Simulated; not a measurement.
The numbers below are computed, except where a source is named.
Ionisation of the einsteinium ion Es+, [Rn] 5f11 7s1, to [Rn] 5f11 as the strength of local exchange is varied. Level of theory: Dirac Kohn-Sham, Slater X-alpha exchange (alpha = 2/3 is LDA exchange), no correlation, spin-unpolarised, spherical densities, point nucleus; open shells are shared between the two j in proportion to 2j + 1 (a radial shooting solver on a logarithmic mesh with Libxc functionals).

alpha  E(Es+) (hartree)  exchange (hartree)  IE (eV)  -e of the level emptied (eV)  <r> of it (bohr)
0.613       -33937.4335           -480.1971   11.529                 8.556 (7s1/2)             3.607
0.633       -33953.1045           -496.1089   11.638                 8.663 (7s1/2)             3.591
0.667       -33979.7629           -523.1939   11.824                 8.848 (7s1/2)             3.564
0.677       -33987.6079           -531.1685   11.879                 8.903 (7s1/2)             3.556
0.758       -34051.2230           -595.9034   12.333                 9.356 (7s1/2)             3.494

NIST Atomic Spectra Database: 12.2 +/- 0.4 eV (semi-empirical). The Delta-SCF value meets it near alpha = 0.73. Spin polarisation and multiplet splitting are left out, so open shells lie too high by an amount that depends on their filling. Sharing an open shell by 2j + 1 raises it above the true ground level by a part of the spin-orbit splitting, which enters the differences from NIST.

Beside tabulated values, note that spin-unpolarised runs miss the spin-polarisation part of the exchange energy of open shells.

Timing: 10 timed runs behind this took 0.28 to 0.3 s of wall time each (median 0.29 s), on one thread (processor not recorded).
